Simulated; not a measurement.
A nudged elastic band was laid between two geometries of H2O + H4Sn (8 atoms, charge 0, multiplicity 1).

Theory: RKS B3LYP-D4/def2-SVP.

```yaml
movable_images: 7
climbing_image: yes
spring: 5.0 eV/Å²
optimiser: quadratic models (default)
start_path: through a guess of the saddle point
force_threshold: 0.05 eV/Å
iteration_limit: 60
end_points: relaxed
```

Initial state:

```xyz
8
Properties=species:S:1:pos:R:3
Sn 0.335 0.044 -0.130
H 0.393 -0.071 1.584
H 1.968 -0.023 -0.695
H -0.350 1.527 -0.638
H -0.492 -1.306 -0.795
O -2.586 0.031 1.008
H -2.802 -0.901 0.863
H -2.363 0.069 1.949
```

Final state:

```xyz
8
Properties=species:S:1:pos:R:3
Sn -0.180 -0.075 -0.877
H -1.458 0.586 3.548
H 1.337 -0.687 -0.338
H -0.169 1.621 -1.093
H -0.719 -0.913 -2.283
O -1.544 -0.323 0.575
H -1.674 -1.254 0.809
H -1.490 0.416 2.805
```

(1) Which bonds break or form, and what moves?

(2) What energy profile does the band end with?

(3) What is the geometry of the highest image?

(4) What are the harmonic wavenumbers there?

Answers

(1) Bonds broken: Sn1–H2, O6–H8. Bonds formed: Sn1–O6, H2–H8. H2O + H4Sn becomes H2 + H4OSn.

(2) It converged. The highest image is number 3 of 0 to 8, 36.2 kcal/mol above the first end and 31.0 kcal/mol above the last; the last end lies 5.2 kcal/mol above the first. A vibrational analysis at the climbing image gives one clearly imaginary mode, 1339i cm⁻¹: a first-order saddle point. The orbitals stay closed-shell, which can raise the energy where a bond breaks towards radicals; this wasn't checked here.

| image | path coordinate (Å) | energy (kcal/mol) | Sn1–H2 (Å) | O6–H8 (Å) | Sn1–O6 (Å) |
| --- | --- | --- | --- | --- | --- |
| 0 | 0.00 | 0.0 | 1.72 | 0.97 | 3.13 |
| 1 | 0.98 | 1.6 | 1.72 | 0.97 | 3.24 |
| 2 | 1.96 | 10.1 | 1.76 | 0.97 | 2.83 |
| 3 | 2.93 | 36.2 | 2.16 | 1.20 | 2.21 |
| 4 | 3.68 | 13.9 | 2.65 | 1.80 | 2.04 |
| 5 | 4.43 | 6.4 | 3.30 | 2.23 | 2.01 |
| 6 | 5.18 | 5.5 | 3.89 | 2.36 | 2.01 |
| 7 | 5.92 | 5.3 | 4.37 | 2.36 | 2.01 |
| 8 | 6.67 | 5.2 | 4.65 | 2.35 | 2.01 |

(3) 
```xyz
8
Properties=species:S:1:pos:R:3
Sn -0.206 0.039 -0.264
H -0.352 0.727 1.777
H 1.302 -0.644 0.196
H -0.194 1.655 -0.827
H -0.862 -0.985 -1.500
O -2.021 -0.354 0.939
H -2.298 -1.264 1.143
H -1.265 0.197 1.682
```

(4) 1339i, 160, 355, 435, 520, 642, 661, 726, 755, 801, 881, 1352, 1647, 1753, 1850, 1896, 1933, 3752 cm⁻¹.

Run time: 9 min on 1 thread of Arm Neoverse V1, with other jobs on the host, peak memory 0.14 GiB.
